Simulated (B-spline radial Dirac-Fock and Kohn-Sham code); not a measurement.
**Energy-loss ionisation edge N3 of Sg**

System: the free seaborgium atom, configuration [Rn] 5f14 6d4 7s2 (predicted ground configuration). Calculated with a radial finite-basis atomic code, using the first Born approximation with generalised oscillator strengths from a Dirac-Hartree-Slater potential (longitudinal and transverse terms; continuum final states only, so no white lines or fine structure). The edge is taken at 1664.2 eV (orbital energy of the model).

Partial cross sections σ(β, Δ) in barn, integrated over a window Δ above the edge and up to the collection semi-angle β, for parallel illumination:

| E₀ (kV) | β (mrad) | Δ = 25 eV | Δ = 50 eV | Δ = 100 eV | Δ = 200 eV | Δ = 300 eV |
| --- | --- | --- | --- | --- | --- | --- |
| 60 | 20 | ? | ? | ? | ? | ? |
| 60 | 100 | 64.7 | 135 | 276 | 561 | 812 |
| 80 | 50 | 42.9 | 88.2 | 176 | 338 | 479 |
| 100 | 5 | 3.24 | 6.43 | 12.2 | 22.1 | 30.1 |
| 100 | 100 | 52.1 | 108 | 223 | 463 | 679 |
| 120 | 5 | 3.83 | 7.62 | 14.5 | 26.2 | 35.7 |
| 120 | 10 | 10.9 | 21.7 | 41.7 | 76.4 | 105 |
| 200 | 5 | 5.99 | 11.9 | 22.8 | 41.4 | 56.8 |
| 200 | 10 | 13.5 | 27.2 | 52.4 | 96.8 | 134 |
| 200 | 20 | 22.9 | 46.4 | 90.8 | 171 | 240 |
| 300 | 5 | 8.22 | 16.4 | 31.4 | 57.6 | 79.5 |
| 300 | 10 | 15.5 | 31.1 | 60.2 | 112 | 156 |
| 300 | 50 | 31.5 | 65.0 | 132 | 270 | 392 |
| 300 | 100 | 33.5 | 69.3 | 143 | 301 | 446 |

**Question.** Give the row for 60 kV and 20 mrad.

**Answer.** 19.1 b for 25 eV, 38.4 b for 50 eV, 74.1 b for 100 eV, 137 b for 200 eV, 188 b for 300 eV.
